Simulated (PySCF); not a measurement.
How methods differ on the ionisation energy of At

At [Xe] 4f14 5d10 6s2 6p5 (2P) → At⁺ [Xe] 4f14 5d10 6s2 6p4 (3P), as a difference of total energies. Calculation: PySCF 2.14, in aug-cc-pVDZ-PP with ECP60MDF; scalar relativity through the core potential. Correlated levels: valence: 5s2 5p6 5d10 frozen. The calculations carry no spin-orbit coupling.

```json
{"method": "UHF", "ionisation energy (eV)": "9.027"}
{"method": "LDA", "ionisation energy (eV)": "10.292"}
{"method": "M06-L", "ionisation energy (eV)": "9.935"}
{"method": "MP2 (valence)", "ionisation energy (eV)": "9.557"}
{"method": "SCS-MP2 (valence)", "ionisation energy (eV)": "9.541"}
{"method": "CCSD (valence)", "ionisation energy (eV)": "9.570"}
{"method": "CCSD(T) (valence)", "ionisation energy (eV)": "9.584"}
```

Q: How much does correlation contribute at CCSD(T) (valence)?

A: 9.584 − (9.027) = 0.557 eV, measured against UHF.

Spin-orbit coupling is strong in these open shells (close to jj coupling). The scalar numbers leave it out and a first-order estimate fails, so it can dominate the gap to the real levels.

Errors of the correlated levels include the incompleteness of this basis and the frozen core.

For comparison: 9.318 eV (measured; NIST Atomic Spectra Database, ionization energies).
